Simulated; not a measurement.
Reactions of C₃H₈OSi (`C=C[SiH](C)O`).

Gas-phase electronic energies from the program, PBE0-D4/def2-TZVP geometries. CCSD(T)/CBS is the MP2 limit (def2-TZVPP, def2-QZVPP) plus CCSD(T) − MP2 in def2-TZVPP, frozen cores. This one scheme is used for every species. Scalar relativity is left out up to krypton. Each species was taken in one conformer, which may not be the lowest.

Question: Order these by ΔE at CCSD(T)/CBS, lowest first. (Estimate.)
A. `C=C[SiH](C)O` + `NC[SiH](O)O` → `C=C[SiH](O)[SiH](O)O` + `CCN`
B. `C=C[SiH](C)O` + `NC[SiH2]N` → `CN[SiH2]CN` + `C=C[SiH2]O`
C. `C=C[SiH](C)O` + `N[SiH2]S` → `C=CS[SiH2]N` + `C[SiH2]O`
D. `C=C[SiH](C)O` + `BO` → `C[SiH](O)O` + `BC=C`
E. `C=C[SiH](C)O` + `[SiH3][O][Zn][O][SiH3]` → `C=C[SiH](C)O[SiH3]` + `[OH][Zn][O][SiH3]`

Answer: E (-1.9 kJ/mol), D (+6.4 kJ/mol), C (+42.7 kJ/mol), A (+53.8 kJ/mol), B (+91.8 kJ/mol).

Largest T1 diagnostic: 0.016, for `[OH][Zn][O][SiH3]`.

Wall times of runs on species here: PBE0-D4/def2-TZVP vibrational analysis (11 runs), 13 s to 7.6 min each. They ran on 2 to 4 threads of various AMD EPYC and Arm Neoverse processors (where recorded), plus one NVIDIA H100 GPU for 2 of the runs. Some shared hosts and GPUs; development build.
